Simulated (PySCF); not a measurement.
**Spinor energies of U⁸¹⁺ (uranium, charge +81)**

Start: [Ne] 3s1; 3s1/2 filled at m_j = +1/2. Calculated with PySCF 2.14 in an even-tempered Gaussian basis (17 s from 34 bohr⁻², ratio 2.4; 15 p from 44 bohr⁻², ratio 2.4; 4 d from 140 bohr⁻², ratio 2.6; 4 f from 210 bohr⁻², ratio 2.6): generalised Hartree-Fock with the X2C-1e Hamiltonian and a Gaussian nucleus; one run each with spin-orbit coupling (SO) switched off, then screened by Boettger's factors.

```csv
spinor shell,electrons,"ε, spin-free (eV)","ε, screened SO (eV)",weight of nominal j (screened SO),"rms radius, screened SO (bohr)"
1s1/2,2,-124621.5,-124563.3,1.000,0.0153
2s1/2,2,-29719.9,-29705.2,1.000,0.0609
2p1/2,2,-26093.0,-29006.8,1.000,0.0510
2p3/2,4,-26093.0,-25066.7,1.000,0.0600
3s1/2,1,-12182.4,-12179.8,1.000,0.147
```

```
   quantity     spin-free   screened SO
E (hartree)  -18536.64037  -18602.13411
        M_J           1/2           1/2
       ⟨J²⟩         0.750         0.750
       ⟨L²⟩         0.000         0.096
       ⟨S²⟩         0.750         0.846
```

Each row is a mean over spinors that exchange with the open shell spreads.

Breit and QED terms are absent; they matter most for the inner s and p1/2 levels.

Densities and radii are taken from the X2C orbitals without a picture-change correction, which distorts them close to the nucleus.

Without spin-orbit coupling the j labels of p, d and f shells carry no meaning; the spin-free column gives the mean over the occupied spinors of each nl shell.
